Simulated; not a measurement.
Removal energies from neutral oganesson, [Rn] 5f14 6d10 7s2 7p6, by Delta-SCF beside the eigenvalue of the level emptied. Method: scalar-relativistic Kohn-Sham, LDA (Slater exchange, Perdew-Wang correlation), spin-polarised, spherical densities, finite nucleus; Fermi nuclear charge, rms radius of each element as measured or else 0.836 A^(1/3) + 0.57 fm; computed with a radial shooting solver on a logarithmic mesh with Libxc functionals. Open shells are filled with parallel spins first.

removed from         final configuration  Delta-SCF (eV)  -eigenvalue (eV)
7p                [Rn] 5f14 6d10 7s2 7p5          10.935             7.312
7s                [Rn] 5f14 6d10 7s1 7p6          32.729            28.026
6d                 [Rn] 5f14 6d9 7s2 7p6          42.119            36.277
6p            [Hg] 5f14 6p5 6d10 7s2 7p6          119.09            112.25

Cost: 5 timed runs behind this took 0.39 to 5.5 s of wall time each (median 0.43 s), on one thread (processor not recorded).
